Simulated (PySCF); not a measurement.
PySCF job for GeOCl, SMILES [Ge](=[O])[Cl], multiplicity 2, PBE/def2-TZVPD. Coordinates come from a B3LYP-D3(BJ)/def2-TZVP optimisation.

```python
import numpy as np
from pyscf import gto, scf, dft, lo
from pyscf.data import radii
from pyscf.prop.polarizability import uks as pol

mol = gto.M(
    atom='''
    Ge    0.34248237   -0.47334743    0.00000000
    O    -0.89256794   -1.60763779    0.00000000
    Cl   -0.22464072    1.64754235    0.00000000
    ''',
    basis='def2-TZVPD',
    charge=0,
    spin=1,
    max_memory=1600,
    verbose=4,
)
mf = dft.UKS(mol, xc='pbe').density_fit(auxbasis='def2-universal-jkfit')
mf.grids.level = 3
mf.conv_tol = 1e-10
mf.max_cycle = 100
mf.kernel()
fine, coarse = mf.grids, dft.Grids(mol).set(level=1).build(with_non0tab=True)
for _ in range(3):  # follow internal instabilities
    mf.grids = coarse
    mo, _, stable, _ = mf.stability(return_status=True, nroots=4)
    mf.grids = fine
    if stable:
        break
    mf.kernel(mf.make_rdm1(mo, mf.mo_occ))
mf.analyze()

dm = mf.make_rdm1()
dma, dmb = (dm[0], dm[1]) if dm.ndim == 3 else (dm / 2, dm / 2)
S, Zs, sl = mol.intor('int1e_ovlp'), mol.atom_charges(), mol.aoslice_by_atom()[:, 2:]
def atom_sum(d, blocks=sl):
    return np.array([d[p0:p1].sum() for p0, p1 in blocks])
pop = {'Mulliken': (atom_sum(np.diag(dma @ S)), atom_sum(np.diag(dmb @ S)))}
for name, c in (('lowdin', lo.orth_ao(mol, 'lowdin', pre_orth_ao=None)), ('meta_lowdin', lo.orth_ao(mol, 'meta_lowdin'))):
    c = S @ c
    pop[name] = (atom_sum(np.diag(c.T @ dma @ c)), atom_sum(np.diag(c.T @ dmb @ c)))

for name, (a, b) in pop.items():
    print(name, 'charges', (Zs - a - b).round(4), 'spin', (a - b).round(4))
PS, RS = (dma + dmb) @ S, (dma - dmb) @ S
mayer = np.array([[(PS[a:b, c:d] * PS[c:d, a:b].T + RS[a:b, c:d] * RS[c:d, a:b].T).sum() for c, d in sl] for a, b in sl])
c = S @ lo.orth_ao(mol, 'lowdin', pre_orth_ao=None)
wa, wb = c.T @ dma @ c, c.T @ dmb @ c
wiberg = np.array([[2 * (wa[a:b, e:f]**2 + wb[a:b, e:f]**2).sum() for e, f in sl] for a, b in sl])
for i in range(mol.natm):
    for j in range(i):
        if max(mayer[i, j], wiberg[i, j]) > 0.1:
            print(f'bond order {mol.atom_symbol(j)}{j + 1}-{mol.atom_symbol(i)}{i + 1}: Mayer {mayer[i, j]:.3f}, Wiberg (Lowdin) {wiberg[i, j]:.3f}')
# multipoles about the centre of nuclear charge
Zn = np.array([gto.charge(mol.atom_pure_symbol(i)) for i in range(mol.natm)])
O = Zn @ mol.atom_coords() / Zn.sum()
R = mol.atom_coords() - O
with mol.with_common_orig(O):
    r, rr = mol.intor('int1e_r'), mol.intor('int1e_rr').reshape(3, 3, mol.nao, mol.nao)
dip = (Zs @ R - np.einsum('xij,ij->x', r, dma + dmb)) * 2.541746473
q2 = np.einsum('a,ax,ay->xy', Zs, R, R) - np.einsum('xyij,ij->xy', rr, dma + dmb)
quad = (1.5 * q2 - 0.5 * np.trace(q2) * np.eye(3)) * 1.3450342
print('dipole / D', dip.round(4), 'traceless quadrupole (Buckingham) / D A', quad.round(4))
# charges fitted to the electrostatic potential on shells of 1.4 to 2.0 van der Waals radii
rv = radii.VDW[Zn]
leb = dft.LebedevGrid.MakeAngularGrid(50)[:, :3]
pts = np.vstack([p for s in (1.4, 1.6, 1.8, 2.0) for i in range(mol.natm) for p in [mol.atom_coord(i) + s * rv[i] * leb]
                 for p in [p[(np.linalg.norm(p[:, None] - mol.atom_coords(), axis=2) >= s * rv - 1e-6).all(1)]]])
A = 1 / np.linalg.norm(pts[:, None] - mol.atom_coords(), axis=2)
V = A @ Zs - np.hstack([np.einsum('gij,ij->g', mol.intor('int1e_grids', grids=p), dma + dmb) for p in np.array_split(pts, 40)])
n = mol.natm
esp = np.linalg.solve(np.block([[A.T @ A, np.ones((n, 1))], [np.ones((1, n)), np.zeros((1, 1))]]), np.r_[A.T @ V, mol.charge])[:n]
print('ESP charges', esp.round(4))
p = pol.Polarizability(mf)
p.max_cycle_cphf = 60
try:
    alpha = p.polarizability()
except RuntimeError as err:
    print('polarisability failed:', err)
```

Output:

```
PySCF version 2.14.0

[INPUT] verbose = 4
[INPUT] num. atoms = 3
[INPUT] num. electrons = 57
[INPUT] charge = 0
[INPUT] spin (= nelec alpha-beta = 2S) = 1
[INPUT] symmetry False subgroup None
[INPUT] Mole.unit = angstrom
[INPUT] Symbol           X                Y                Z      unit          X                Y                Z       unit  Magmom
[INPUT]  1 Ge     0.342482370000  -0.473347430000   0.000000000000 AA    0.647197881792  -0.894497004467   0.000000000000 Bohr   0.0
[INPUT]  2 O     -0.892567940000  -1.607637790000   0.000000000000 AA   -1.686708954167  -3.037995130601   0.000000000000 Bohr   0.0
[INPUT]  3 Cl    -0.224640720000   1.647542350000   0.000000000000 AA   -0.424509437225   3.113403820122   0.000000000000 Bohr   0.0

nuclear repulsion = 233.568574920809
number of shells = 48
number of NR pGTOs = 233
number of NR cGTOs = 140
basis = def2-TZVPD
ecp = {}


******** <class 'pyscf.df.df_jk.DFUKS'> ********
method = DFUKS
initial guess = minao
damping factor = 0
level_shift factor = 0
DIIS = <class 'pyscf.scf.diis.CDIIS'>
diis_start_cycle = 1
diis_space = 8
diis_damp = 0
SCF conv_tol = 1e-10
SCF conv_tol_grad = None
SCF max_cycles = 100
direct_scf = False
number electrons alpha = 29  beta = 28
XC library pyscf.dft.libxc version 7.1.2
    S. Lehtola, C. Steigemann, M. J. T. Oliveira, and M. A. L. Marques,  SoftwareX 7, 1–5 (2018)
XC functionals = pbe
    J. P. Perdew, K. Burke, and M. Ernzerhof,  Phys. Rev. Lett. 77, 3865 (1996)
    J. P. Perdew, K. Burke, and M. Ernzerhof,  Phys. Rev. Lett. 78, 1396 (1997)
    J. P. Perdew, K. Burke, and M. Ernzerhof,  Phys. Rev. Lett. 77, 3865 (1996)
    J. P. Perdew, K. Burke, and M. Ernzerhof,  Phys. Rev. Lett. 78, 1396 (1997)
radial grids:
    Treutler-Ahlrichs [JCP 102, 346 (1995); DOI:10.1063/1.469408] (M4) radial grids

becke partition: Becke, JCP 88, 2547 (1988); DOI:10.1063/1.454033
pruning grids: <function nwchem_prune>
grids dens level: 3
symmetrized grids: False
atomic radii adjust function: <function treutler_atomic_radii_adjust>
small_rho_cutoff = 0
Set gradient conv threshold to 1e-05
tot grids = 53608
init E= -2611.42686895634
  alpha nocc = 29  HOMO = -0.242323504798897  LUMO = -0.102258634119522
  beta  nocc = 28  HOMO = -0.345881165718152  LUMO = -0.242323504798911

WARN: HOMO -0.242323504798897 >= LUMO -0.242323504798911

cycle= 1 E= -2611.50501510696  delta_E= -0.0781  |g|= 1.06  |ddm|= 1.25
  alpha nocc = 29  HOMO = -0.108441722257349  LUMO = -0.0186246256347361
  beta  nocc = 28  HOMO = -0.123471750969318  LUMO = -0.0867873977533446
  HOMO = -0.108441722257  LUMO = -0.0867873977533  gap/eV = 0.58924
cycle= 2 E= -2604.68919326455  delta_E= 6.82  |g|= 2.92  |ddm|= 2.78
  alpha nocc = 29  HOMO = -0.223141340278799  LUMO = -0.107336331524372
  beta  nocc = 28  HOMO = -0.234017944751952  LUMO = -0.20736359466033
  HOMO = -0.223141340279  LUMO = -0.20736359466  gap/eV = 0.42933
cycle= 3 E= -2611.37157130258  delta_E= -6.68  |g|= 0.972  |ddm|= 2.63
  alpha nocc = 29  HOMO = -0.232180642656814  LUMO = -0.086648922283608
  beta  nocc = 28  HOMO = -0.270007910567471  LUMO = -0.205366052902725
  HOMO = -0.232180642657  LUMO = -0.205366052903  gap/eV = 0.72966
cycle= 4 E= -2611.87125052321  delta_E= -0.5  |g|= 0.238  |ddm|= 0.89
  alpha nocc = 29  HOMO = -0.250368758691039  LUMO = -0.122034883592683
  beta  nocc = 28  HOMO = -0.264000494051867  LUMO = -0.223761358511542
  HOMO = -0.250368758691  LUMO = -0.223761358512  gap/eV = 0.72402
cycle= 5 E= -2611.84489105974  delta_E= 0.0264  |g|= 0.344  |ddm|= 0.525
  alpha nocc = 29  HOMO = -0.256323499143922  LUMO = -0.112852775805592
  beta  nocc = 28  HOMO = -0.267850364067999  LUMO = -0.221177399013477
  HOMO = -0.256323499144  LUMO = -0.221177399013  gap/eV = 0.95637
cycle= 6 E= -2611.89826132711  delta_E= -0.0534  |g|= 0.137  |ddm|= 0.209
  alpha nocc = 29  HOMO = -0.256744676160325  LUMO = -0.112472270481085
  beta  nocc = 28  HOMO = -0.271074182526797  LUMO = -0.219546346123167
  HOMO = -0.25674467616  LUMO = -0.219546346123  gap/eV = 1.01222
cycle= 7 E= -2611.90595501646  delta_E= -0.00769  |g|= 0.0672  |ddm|= 0.0736
  alpha nocc = 29  HOMO = -0.260472741511792  LUMO = -0.113580192856432
  beta  nocc = 28  HOMO = -0.276374741313399  LUMO = -0.222150568534353
  HOMO = -0.260472741512  LUMO = -0.222150568534  gap/eV = 1.04280
cycle= 8 E= -2611.90789754184  delta_E= -0.00194  |g|= 0.0079  |ddm|= 0.0424
  alpha nocc = 29  HOMO = -0.259301820611138  LUMO = -0.112673035258709
  beta  nocc = 28  HOMO = -0.275127645260524  LUMO = -0.220816726278663
  HOMO = -0.259301820611  LUMO = -0.220816726279  gap/eV = 1.04723
cycle= 9 E= -2611.90792159588  delta_E= -2.41e-05  |g|= 0.00428  |ddm|= 0.00892
  alpha nocc = 29  HOMO = -0.259359278823951  LUMO = -0.11260042009399
  beta  nocc = 28  HOMO = -0.27527267230677  LUMO = -0.22081316646878
  HOMO = -0.259359278824  LUMO = -0.220813166469  gap/eV = 1.04889
cycle= 10 E= -2611.90793010932  delta_E= -8.51e-06  |g|= 0.0011  |ddm|= 0.00369
[...]
spin_pop of  2 Cl 6py       0.00011
spin_pop of  2 Cl 6pz      -0.00001
spin_pop of  2 Cl 7px       0.00001
spin_pop of  2 Cl 7py       0.00001
spin_pop of  2 Cl 7pz       0.00000
spin_pop of  2 Cl 3dxy     -0.00027
spin_pop of  2 Cl 3dyz      0.00004
spin_pop of  2 Cl 3dz^2    -0.00007
spin_pop of  2 Cl 3dxz      0.00002
spin_pop of  2 Cl 3dx2-y2    0.00008
spin_pop of  2 Cl 4dxy      0.00011
spin_pop of  2 Cl 4dyz     -0.00002
spin_pop of  2 Cl 4dz^2    -0.00002
spin_pop of  2 Cl 4dxz     -0.00001
spin_pop of  2 Cl 4dx2-y2   -0.00003
spin_pop of  2 Cl 5dxy     -0.00000
spin_pop of  2 Cl 5dyz      0.00000
spin_pop of  2 Cl 5dz^2     0.00000
spin_pop of  2 Cl 5dxz     -0.00001
spin_pop of  2 Cl 5dx2-y2    0.00009
spin_pop of  2 Cl 4f-3      0.00007
spin_pop of  2 Cl 4f-2      0.00002
spin_pop of  2 Cl 4f-1      0.00004
spin_pop of  2 Cl 4f+0      0.00002
spin_pop of  2 Cl 4f+1      0.00001
spin_pop of  2 Cl 4f+2      0.00001
spin_pop of  2 Cl 4f+3      0.00007
 ** Mulliken Spin Density (per atom)  **
spin density of  0 Ge =      0.37122
spin density of  1 O =      0.44401
spin density of  2 Cl =      0.18477
 ** Mulliken pop alpha/beta on meta-lowdin orthogonal AOs **
 ** Mulliken pop       alpha | beta **
pop of  0 Ge 1s        0.99999 | 0.99999
pop of  0 Ge 2s        0.99983 | 0.99982
pop of  0 Ge 3s        0.99943 | 0.99942
pop of  0 Ge 4s        0.86742 | 0.64374
pop of  0 Ge 5s        0.00830 | 0.00367
pop of  0 Ge 6s        0.00047 | 0.00046
pop of  0 Ge 7s        0.00031 | 0.00028
pop of  0 Ge 2px       0.99997 | 0.99997
pop of  0 Ge 2py       0.99997 | 0.99997
pop of  0 Ge 2pz       0.99997 | 0.99997
pop of  0 Ge 3px       0.99990 | 0.99989
pop of  0 Ge 3py       0.99988 | 0.99988
pop of  0 Ge 3pz       0.99989 | 0.99989
pop of  0 Ge 4px       0.41566 | 0.25367
pop of  0 Ge 4py       0.25661 | 0.27829
pop of  0 Ge 4pz       0.22855 | 0.22985
pop of  0 Ge 5px       0.00360 | 0.00285
pop of  0 Ge 5py       0.00705 | 0.00704
pop of  0 Ge 5pz       0.00163 | 0.00151
pop of  0 Ge 6px       0.00010 | 0.00007
pop of  0 Ge 6py       0.00011 | 0.00011
pop of  0 Ge 6pz       0.00007 | 0.00006
pop of  0 Ge 3dxy      0.99922 | 0.99912
pop of  0 Ge 3dyz      0.99963 | 0.99965
pop of  0 Ge 3dz^2     0.99949 | 0.99934
pop of  0 Ge 3dxz      0.99963 | 0.99973
pop of  0 Ge 3dx2-y2    0.99964 | 0.99952
pop of  0 Ge 4dxy      0.00172 | 0.00163
pop of  0 Ge 4dyz      0.00249 | 0.00255
pop of  0 Ge 4dz^2     0.00111 | 0.00061
pop of  0 Ge 4dxz      0.00123 | 0.00169
pop of  0 Ge 4dx2-y2    0.00473 | 0.00282
pop of  0 Ge 5dxy      0.00064 | 0.00063
pop of  0 Ge 5dyz      0.00132 | 0.00139
pop of  0 Ge 5dz^2     0.00042 | 0.00035
pop of  0 Ge 5dxz      0.00061 | 0.00097
pop of  0 Ge 5dx2-y2    0.00211 | 0.00117
pop of  0 Ge 6dxy      0.00011 | 0.00011
pop of  0 Ge 6dyz      0.00006 | 0.00005
pop of  0 Ge 6dz^2     0.00005 | 0.00005
pop of  0 Ge 6dxz      0.00004 | 0.00003
pop of  0 Ge 6dx2-y2    0.00017 | 0.00015
pop of  0 Ge 7dxy      0.00007 | 0.00005
pop of  0 Ge 7dyz      0.00005 | 0.00005
pop of  0 Ge 7dz^2     0.00004 | 0.00003
pop of  0 Ge 7dxz      0.00002 | 0.00002
pop of  0 Ge 7dx2-y2    0.00008 | 0.00004
pop of  0 Ge 4f-3      0.00060 | 0.00073
pop of  0 Ge 4f-2      0.00030 | 0.00031
pop of  0 Ge 4f-1      0.00023 | 0.00022
pop of  0 Ge 4f+0      0.00038 | 0.00038
pop of  0 Ge 4f+1      0.00015 | 0.00012
pop of  0 Ge 4f+2      0.00018 | 0.00021
pop of  0 Ge 4f+3      0.00069 | 0.00054
pop of  1 O 1s        0.99997 | 0.99997
pop of  1 O 2s        0.91017 | 0.90823
pop of  1 O 3s        0.00279 | 0.00246
pop of  1 O 4s        0.00124 | 0.00058
pop of  1 O 5s        0.00075 | 0.00022
pop of  1 O 6s        0.00021 | 0.00006
pop of  1 O 2px       0.89895 | 0.47208
pop of  1 O 2py       0.84720 | 0.84264
pop of  1 O 2pz       0.81938 | 0.81306
pop of  1 O 3px       0.00115 | 0.00017
pop of  1 O 3py       0.00115 | 0.00115
pop of  1 O 3pz       0.00056 | 0.00077
pop of  1 O 4px       0.00032 | 0.00019
pop of  1 O 4py       0.00033 | 0.00025
pop of  1 O 4pz       0.00017 | 0.00016
pop of  1 O 5px       0.00047 | 0.00021
pop of  1 O 5py       0.00032 | 0.00035
pop of  1 O 5pz       0.00034 | 0.00037
pop of  1 O 3dxy      0.00244 | 0.00198
pop of  1 O 3dyz      0.00063 | 0.00065
pop of  1 O 3dz^2     0.00085 | 0.00060
pop of  1 O 3dxz      0.00068 | 0.00074
pop of  1 O 3dx2-y2    0.00141 | 0.00103
pop of  1 O 4dxy      0.00070 | 0.00054
pop of  1 O 4dyz      0.00009 | 0.00009
pop of  1 O 4dz^2     0.00027 | 0.00018
pop of  1 O 4dxz      0.00011 | 0.00014
pop of  1 O 4dx2-y2    0.00023 | 0.00014
pop of  1 O 5dxy      0.00009 | 0.00008
pop of  1 O 5dyz      0.00002 | 0.00002
pop of  1 O 5dz^2     0.00008 | 0.00005
pop of  1 O 5dxz      0.00002 | 0.00002
pop of  1 O 5dx2-y2    0.00006 | 0.00008
pop of  1 O 4f-3      0.00010 | 0.00005
pop of  1 O 4f-2      0.00003 | 0.00003
pop of  1 O 4f-1      0.00003 | 0.00002
pop of  1 O 4f+0      0.00003 | 0.00001
pop of  1 O 4f+1      0.00005 | 0.00002
pop of  1 O 4f+2      0.00001 | 0.00000
pop of  1 O 4f+3      0.00007 | 0.00007
pop of  2 Cl 1s        0.99999 | 0.99999
pop of  2 Cl 2s        0.99982 | 0.99982
pop of  2 Cl 3s        0.94920 | 0.94822
pop of  2 Cl 4s        0.00121 | 0.00116
pop of  2 Cl 5s        0.00087 | 0.00029
pop of  2 Cl 6s        0.00042 | 0.00007
pop of  2 Cl 2px       0.99995 | 0.99994
pop of  2 Cl 2py       0.99994 | 0.99993
pop of  2 Cl 2pz       0.99995 | 0.99995
pop of  2 Cl 3px       0.97014 | 0.90170
pop of  2 Cl 3py       0.82677 | 0.71019
pop of  2 Cl 3pz       0.93924 | 0.94303
pop of  2 Cl 4px       0.00093 | 0.00035
pop of  2 Cl 4py       0.00140 | 0.00116
pop of  2 Cl 4pz       0.00046 | 0.00044
pop of  2 Cl 5px       0.00012 | 0.00013
pop of  2 Cl 5py       0.00058 | 0.00013
pop of  2 Cl 5pz       0.00010 | 0.00010
pop of  2 Cl 6px       0.00013 | 0.00010
pop of  2 Cl 6py       0.00018 | 0.00007
pop of  2 Cl 6pz       0.00011 | 0.00011
pop of  2 Cl 7px       0.00002 | 0.00001
pop of  2 Cl 7py       0.00009 | 0.00008
pop of  2 Cl 7pz       0.00001 | 0.00001
pop of  2 Cl 3dxy      0.00183 | 0.00210
pop of  2 Cl 3dyz      0.00147 | 0.00143
pop of  2 Cl 3dz^2     0.00099 | 0.00106
pop of  2 Cl 3dxz      0.00016 | 0.00014
pop of  2 Cl 3dx2-y2    0.00280 | 0.00272
pop of  2 Cl 4dxy      0.00021 | 0.00010
pop of  2 Cl 4dyz      0.00013 | 0.00016
pop of  2 Cl 4dz^2     0.00010 | 0.00012
pop of  2 Cl 4dxz      0.00006 | 0.00007
pop of  2 Cl 4dx2-y2    0.00025 | 0.00028
pop of  2 Cl 5dxy      0.00008 | 0.00008
pop of  2 Cl 5dyz      0.00003 | 0.00003
pop of  2 Cl 5dz^2     0.00008 | 0.00008
pop of  2 Cl 5dxz      0.00004 | 0.00005
pop of  2 Cl 5dx2-y2    0.00015 | 0.00006
pop of  2 Cl 4f-3      0.00019 | 0.00012
pop of  2 Cl 4f-2      0.00004 | 0.00002
pop of  2 Cl 4f-1      0.00011 | 0.00007
pop of  2 Cl 4f+0      0.00005 | 0.00003
pop of  2 Cl 4f+1      0.00002 | 0.00001
pop of  2 Cl 4f+2      0.00006 | 0.00005
pop of  2 Cl 4f+3      0.00019 | 0.00011
In total            29.00000 | 28.00000
 [note: PySCF takes these on meta-Lowdin orbitals]
 ** Mulliken atomic charges   ( Nelec_alpha | Nelec_beta ) **
charge of  0Ge =      0.75939  (    15.80591     15.43470 )
charge of  1O =     -0.54294  (     4.49347      4.04946 )
charge of  2Cl =     -0.21645  (     8.70061      8.51584 )
Dipole moment(X, Y, Z, Debye):  2.23033,  0.91696, -0.00000
Mulliken charges [ 0.5891 -0.3289 -0.2602] spin [0.3878 0.4345 0.1777]
lowdin charges [ 0.5445 -0.5595  0.0151] spin [0.3755 0.4185 0.206 ]
meta_lowdin charges [ 0.7594 -0.5429 -0.2165] spin [0.3712 0.444  0.1848]
bond order Ge1-O2: Mayer 1.797, Wiberg (Lowdin) 2.672
bond order Ge1-Cl3: Mayer 0.983, Wiberg (Lowdin) 2.009
bond order O2-Cl3: Mayer 0.142, Wiberg (Lowdin) 0.454
dipole / D [ 2.2303  0.917  -0.    ] traceless quadrupole (Buckingham) / D A [[ 1.1409 -4.9376  0.    ]
 [-4.9376 -5.4457 -0.    ]
 [ 0.     -0.      4.3048]]
ESP charges [ 0.4557 -0.3538 -0.1019]
Isotropic polarizability 52.6248999286
Polarizability anisotropy 27.5027385844
```

The run converged. The polarizability is in bohr³. PySCF's printed anisotropy uses only the diagonal elements of the tensor; it leaves out the xy element (2.99 bohr³ in this frame), so it is slightly below the rotationally invariant value.

Cost: very roughly 80 core-seconds.
